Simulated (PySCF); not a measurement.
A GIAO shielding run with PySCF 2.14.0 with density-fitted response routines (density fitting, non-relativistic, gas phase) on `CC#C[Si@@H]1C[Si@@H](F)C1=O`, C5H7FOSi2:

```
$ OMP_NUM_THREADS=1 python probes_run.py task.json out

{"job": {"kind": "nmr", "xc": "PBE0", "basis": "pcSseg-1"}, "charge": 0, "multiplicity": 1}
C     -3.761656     0.292623    -0.105308
C     -2.380361    -0.073362     0.100209
C     -1.226725    -0.376878     0.281829
Si     0.539642    -0.839861     0.489848
C      1.708321     0.643608     0.881746
Si     2.869970     0.394037    -0.610192
F      4.183956    -0.411713    -0.110778
C      1.548623    -0.920043    -1.200353
O      1.366062    -1.502605    -2.237747
H     -3.821624     1.299419    -0.518226
H     -4.300887     0.264513     0.841416
H     -4.229538    -0.403708    -0.800793
H      0.688508    -2.014196     1.348990
H      2.207695     0.586818     1.846080
H      1.188590     1.599274     0.870364
H      3.411826     1.471017    -1.412196
```

Hardware: 1 thread of an Arm Neoverse V1, shared host. The job also computes population analyses, field gradients, ring-centre shieldings.

Problem. How large is the calculation?

Solution. 82 electrons, 202 basis functions and 1093 auxiliary functions.

Problem. How long does it take, and how much memory does it need?

Solution. 55 s of wall time, with 15 SCF cycles and 6 response iterations; peak memory 0.93 GiB. Times on a shared host scatter by some tens of per cent.
